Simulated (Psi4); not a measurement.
The Psi4 input:
```
memory 2 GB

molecule {
0 3
N    -0.00000000   -0.00000000   -1.04207804
P     0.00000000    0.00000000    0.48630309
}

set {
  basis 6-31g*
  reference uks
  scf_type pk
  puream true
  d_convergence 1e-8
  dft_radial_points 99
  dft_spherical_points 590
}

energy('bhhlyp')
print_variables()
```

Problem. What is the computed dipole moment (BHHLYP/6-31G* (Psi4))?

Solution. 1.22 D

Problem. What is the nuclear repulsion energy at this geometry (it depends on neither functional nor basis)?

Solution. 36.3545 Eh

Problem. Give the <S^2> at the level BHHLYP/6-31G*.

Solution. 2.056

Problem. What is the computed total energy (BHHLYP/6-31G*)?

Solution. -395.8613 Eh

Problem. What is the computed number of basis functions (BHHLYP/6-31G*)?

Solution. 32

The input sets a triplet, which is an excited state of PN: the ground state is a singlet. The energy, dipole moment and <S^2> belong to the triplet on which the SCF converged, which isn't shown to be the lowest triplet.
